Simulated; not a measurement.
Isolated molecules relaxed with PBE0-D4/def2-TZVP; ΔE leaves out vibrations. CCSD(T)/CBS adds triple-zeta CCSD(T) − MP2 to the extrapolated MP2 energy (def2 sets, frozen cores). This one scheme is used for every species. DFT in def2-TZVPP. B3LYP here is the variant with VWN-RPA as its local correlation; programs differ in this. One conformer a species, not always the lowest.

Consider the ligand exchange at the Al–O bond: `[CH3][Al-]1([Cl])[O]C=CC=[O+]1` + CH₃SH → `C[S][Al]([CH3])[Cl]` + `O=C/C=C\O`.

CCSD(T)/CBS gives +151.3 kJ/mol.

**Question.** Another level gave +148.4 kJ/mol. Which?
A. B3LYP/def2-TZVPP
B. PBE-D4/def2-TZVPP
C. BHLYP-D4/def2-TZVPP
D. r2SCAN0-D4/def2-TZVPP

**Answer.** A. B3LYP 148.4, r2SCAN0-D4 158.0, PBE-D4 128.3, BHLYP-D4 171.2 kJ/mol.

**Question.** What do rigid-rotor, harmonic-oscillator terms from PBE0-D4/def2-TZVP frequencies (298.15 K, 1 bar) make of the CCSD(T)/CBS value? (Best estimate.)

**Answer.** Computed: ΔZPE = +5.1 kJ/mol, ΔH = +156.8 kJ/mol, ΔS = 27 J/(mol·K), ΔG = +148.7 kJ/mol. Modes under 50 cm⁻¹ make the entropy rough.

Largest T1 diagnostic among the species: 0.018.

From PBE to PBE0 (25 % exact exchange), in def2-TZVPP and without D4, ΔE moves by +15.1 kJ/mol. Leaving LDA and LC-ωPBE aside and taking each functional with its dispersion term where it has one, the values spread over 42.9 kJ/mol, from PBE-D4 to BHLYP-D4. LDA lies +4.8 kJ/mol from PBE without D4. In def2-TZVPP, CCSD(T) changes the Hartree–Fock value by −31.9 kJ/mol (the triples alone add −6.3 kJ/mol) and MP2 changes it by −36.8 kJ/mol.

CCSD(T)/CBS has its own doubt, a few kJ/mol and more with outer-core shells, so smaller differences from it don't rank the levels.

Wall-clock times of runs on species here (6 to 14 atoms): PBE-D4/def2-TZVPP single point (4 runs), 0.4 to 6 s each on 2 to 4 threads, plus one NVIDIA H100 GPU for one of the runs; PBE0-D4/def2-TZVP vibrational analysis (4 runs), 7.5 s to 2 min each on 2 to 4 threads, plus one NVIDIA H100 GPU for one of the runs. They ran on AMD EPYC 7R13 or Intel Xeon 6975P-C (where recorded). Some hosts and some GPUs were shared with other jobs. The program was a development build.
